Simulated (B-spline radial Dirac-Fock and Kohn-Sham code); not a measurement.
Core-hole lifetimes of Cf²⁺

System: Cf²⁺, [Rn] 5f10, inside a Watson sphere of charge -2 and radius 2 Å (a model of the Madelung potential; inside it an electron's potential energy is raised by 14.4 eV).

Method: one-electron (LDA, Dirac) transition rates at Dirac-Fock energies. Computed with a radial atomic solver.

Partial widths are in eV. Coster-Kronig decay leaves a hole in the same principal shell; its rates are the weakest part of the model, often 1.5 to 2.5 times too large and more for N holes. Holes without an open Auger channel, or with an unreliable SCF state, are not listed.

```
 hole  radiative  Auger  Coster-Kronig  total  fluorescence yield  lifetime (fs)
   1s        117   2.31              0    119               0.981        0.00552
   2s       3.41   2.33           11.4   17.2               0.198         0.0383
2p1/2       5.81   3.15           2.49   11.4               0.508         0.0575
2p3/2       4.80   4.92              0   9.73               0.494         0.0677
   3s      0.172   1.80           18.3   20.3             0.00847         0.0325
3p1/2      0.182   1.90           13.6   15.7              0.0116         0.0419
3p3/2      0.205   2.80           8.77   11.8              0.0174         0.0559
3d3/2      0.279   3.87          0.414   4.56              0.0612          0.144
3d5/2      0.255   4.17              0   4.42              0.0578          0.149
   4s     0.0113  0.558           15.2   15.7            0.000715         0.0418
4p1/2     0.0136  0.600           11.7   12.3             0.00110         0.0536
4p3/2    0.00924  0.690           8.79   9.49            0.000974         0.0694
4d3/2    0.00641  0.825           6.09   6.92            0.000927         0.0951
4d5/2    0.00494  0.943           5.66   6.61            0.000748         0.0996
4f5/2   0.000218  0.660              0  0.660            0.000330          0.998
4f7/2   0.000194  0.738              0  0.738            0.000262          0.892
```
